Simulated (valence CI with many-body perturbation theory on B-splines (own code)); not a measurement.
E1 line list for Ra⁶⁺

Calculated by configuration interaction combined with many-body perturbation theory (CI+MBPT): four valence electrons over a frozen Dirac-Fock core [Xe] 4f14 5d10, a basis of 11 s, 11 p, 10 d, 8 f, 5 g, 2 h functions for each j, with the one-electron correlation potential Σ1 (screened to all orders), the two-electron term Σ2, the three-electron term Σ3, Breit, model QED; selected single and double excitations, second order for the rest, scaled by the run's own slope (own B-spline code, finite nucleus).

With an open or low-lying f shell, different configurations can be misplaced against each other by up to about 5,000 cm⁻¹. No measured spectrum was set against this ion. As an estimate, levels hold to about 250 cm⁻¹ or 0.2 % of their energy and the worst to 1 %, as in measured heavy ions of charge 2 to 7; those with d or f electrons hold less well. The list stops below the first excitations out of the core.

Lines 301 to 350 of 474 in falling wavelength, among levels below 368340 cm⁻¹, chosen from the strongest by gf and those to the six lowest levels. Wavelengths and rates use the calculated energies, so an error of 500 cm⁻¹ moves a line at 961.6 Å by 0.48 % and its rate by three times that or more. Electric multipoles are in the length gauge, E1 and E2 with the static RPA response of the core. Weak lines are less certain than strong ones. Lines between different terms over intervals too small for the method are left out, as are lines whose strength nearly cancels. The highest levels of a list are the least certain.

Levels are named by their leading jj configuration (3d3/2^4 stands for four electrons in 3d with j = 3/2), which in mixed levels can hold well under half, so a name can repeat and another be missing. Letters in brackets count levels of one name in rising energy.

```csv
λ vac (Å),Upper,Lower,A (s⁻¹),log gf,Branch %
961.6,(6s 6p1/2^2 6d3/2) J=1,(6s 6p1/2 6p3/2^2) J=0,1.77e+06,-3.13,0.1
959.7,(6s^2 6p1/2 7p1/2) J=1,(6s 6p1/2 6p3/2^2) J=2 [a],1.49e+07,-2.21,0.4
957.1,(6s 6p1/2^2 6d3/2) J=1,(6s^2 6p1/2 6d5/2) J=2,2.10e+06,-3.06,0.1
950.5,(6s 6p1/2 6p3/2^2) J=2 [a],(6s^2 6p3/2^2) J=2,2.44e+07,-1.78,76.0
949.6,(6s^2 6p1/2 7p3/2) J=1,(6s^2 6p1/2 6d3/2) J=1,2.19e+08,-1.05,4.1
946.6,(6s 6p1/2^2 6d5/2) J=3,(6s 6p1/2 6p3/2^2) J=2 [b],4.16e+07,-1.41,0.5
946.2,(5f5/2 6s 6p1/2 6p3/2) J=3,(5f5/2 6s^2 6p3/2) J=3,9.96e+04,-4.03,0.0
942.2,(5f7/2 6s 6p1/2 6p3/2) J=5,(5f7/2 6s^2 6p3/2) J=4,1.46e+07,-1.67,26.1
942.2,(6s^2 6p1/2 7p3/2) J=2,(6s^2 6p1/2 6d3/2) J=1,2.67e+06,-2.75,0.1
941.7,(6s 6p1/2^2 6d3/2) J=2,(6s^2 6p1/2 6d5/2) J=3,6.30e+05,-3.38,0.0
939.3,(6s 6p1/2^2 6d3/2) J=2,(6s^2 6p1/2 6d5/2) J=2,2.68e+06,-2.75,0.2
939.1,(5f5/2 6s 6p1/2 6p3/2) J=4,(5f5/2 6s^2 6p3/2) J=3,3.06e+07,-1.44,26.7
926.0,(5f5/2 6s 6p1/2 6p3/2) J=2,(5f5/2 6s^2 6p3/2) J=3,3.26e+07,-1.68,6.9
917.6,(6s^2 6p1/2 6d3/2) J=2,(6s^2 6p3/2^2) J=2,3.95e+06,-2.60,1.0
913.2,(6s 6p1/2^2 6d3/2) J=1,(6s^2 6p1/2 6d3/2) J=1,1.15e+07,-2.36,0.6
904.0,(6s^2 6p1/2 6d3/2) J=1,(6s^2 6p3/2^2) J=0,2.14e+07,-2.10,0.1
896.9,(6s 6p1/2^2 6d3/2) J=2,(6s^2 6p1/2 6d3/2) J=1,1.76e+08,-0.97,9.9
892.6,(6s^2 6p3/2 6d5/2) J=3,(5f7/2 6s^2 6p1/2) J=4,5.98e+06,-2.30,0.0
892.1,(6s^2 6p3/2 6d5/2) J=1,(5f5/2 6s^2 6p1/2) J=2,7.56e+03,-5.57,0.0
890.8,(6s^2 6p3/2 6d5/2) J=3,(5f5/2 6s^2 6p1/2) J=2,1.02e+04,-5.07,0.0
885.8,(5f5/2 6s 6p1/2^2) J=2,(5f5/2 6s^2 6p1/2) J=2,1.74e+08,-0.99,14.2
875.2,(6s^2 6p3/2 6d5/2) J=3,(5f7/2 6s^2 6p1/2) J=3,4.19e+06,-2.47,0.0
870.4,(5f5/2 6s 6p1/2^2) J=2,(5f7/2 6s^2 6p1/2) J=3,6.39e+04,-4.44,0.0
867.8,(5f5/2 6s 6p1/2^2) J=3,(5f7/2 6s^2 6p1/2) J=4,1.33e+08,-0.98,2.6
866.2,(5f5/2 6s 6p1/2^2) J=3,(5f5/2 6s^2 6p1/2) J=2,1.96e+08,-0.81,3.8
861.8,(6s 6p1/2 6p3/2^2) J=3,(6s^2 6p3/2^2) J=2,1.63e+08,-0.90,28.9
859.2,(6s 6p1/2^2 6p3/2) J=2,(6s^2 6p1/2 6p3/2) J=2,2.11e+08,-0.93,43.8
855.8,(6s^2 6p1/2 7p3/2) J=2,(6s 6p1/2 6p3/2^2) J=3,1.12e+09,-0.21,22.0
853.4,(6s 6p3/2^3) J=2,(5f5/2 6s^2 6p1/2) J=2,1.90e+05,-3.98,0.0
851.5,(5f5/2 6s 6p1/2^2) J=3,(5f7/2 6s^2 6p1/2) J=3,9.65e+07,-1.13,1.9
847.0,(6s 6p1/2^2 6d5/2) J=3,(6s^2 6p1/2 6d5/2) J=3,1.30e+08,-1.01,1.5
845.1,(6s 6p1/2^2 6d5/2) J=3,(6s^2 6p1/2 6d5/2) J=2,2.68e+08,-0.70,3.1
840.7,(5f7/2 6s 6p1/2^2) J=4,(5f7/2 6s^2 6p1/2) J=4,3.38e+08,-0.49,58.5
839.2,(6s 6p3/2^3) J=2,(5f7/2 6s^2 6p1/2) J=3,7.98e+04,-4.38,0.0
825.3,(5f7/2 6s 6p1/2^2) J=4,(5f7/2 6s^2 6p1/2) J=3,2.36e+08,-0.66,40.8
823.9,(6s^2 6p3/2 6d5/2) J=3,(5f5/2 6s^2 6p1/2) J=3,4.74e+07,-1.47,0.2
819.5,(5f5/2 6s 6p1/2^2) J=2,(5f5/2 6s^2 6p1/2) J=3,6.02e+08,-0.52,48.9
818.3,(6s 6p1/2^2 6d3/2) J=2,(6s 6p1/2 6p3/2^2) J=3,2.79e+07,-1.85,1.6
815.3,(6s 6p1/2^2 6p3/2) J=2,(6s^2 6p1/2 6p3/2) J=1,2.69e+08,-0.87,55.9
812.6,(6s^2 6p1/2 7p3/2) J=1,(6s^2 6p1/2 6d3/2) J=2,2.82e+07,-2.08,0.5
808.8,(6s 6p1/2 6p3/2^2) J=1 [a],(6s^2 6p3/2^2) J=0,1.50e+08,-1.36,1.3
807.1,(6s^2 6p1/2 7p3/2) J=2,(6s^2 6p1/2 6d3/2) J=2,5.65e+08,-0.56,11.1
802.8,(5f5/2 6s 6p1/2^2) J=3,(5f5/2 6s^2 6p1/2) J=3,2.32e+08,-0.80,4.5
791.8,(6s 6p3/2^3) J=2,(5f5/2 6s^2 6p1/2) J=3,3.39e+05,-3.80,0.0
789.0,(6s^2 6p1/2 6d3/2) J=1,(6s^2 6p3/2^2) J=2,2.05e+07,-2.24,0.1
788.4,(6s^2 6p1/2 7p3/2) J=1,(6s 6p1/2 6p3/2^2) J=2 [a],1.03e+09,-0.54,19.1
785.7,(6s 6p1/2^2 6d3/2) J=1,(6s^2 6p1/2 6d3/2) J=2,6.47e+08,-0.75,36.1
783.3,(6s^2 6p1/2 7p3/2) J=2,(6s 6p1/2 6p3/2^2) J=2 [a],5.05e+07,-1.63,1.0
779.4,(5f7/2 6s 6p1/2^2) J=4,(5f5/2 6s^2 6p1/2) J=3,2.22e+04,-4.74,0.0
773.6,(6s 6p1/2^2 6d3/2) J=2,(6s^2 6p1/2 6d3/2) J=2,2.89e+08,-0.89,16.3
```

Task: How does gf follow from A for the line at 818.3 Å?

Result: gf = 1.4992 × (2J+1)_upper × A / σ², with σ = 122202 cm⁻¹ and 2J+1 = 5: gf = 0.0140.

The run behind this took 4.3 min of wall time on one thread of Intel Xeon at 2.3 GHz. The host was shared, so the time is rough.
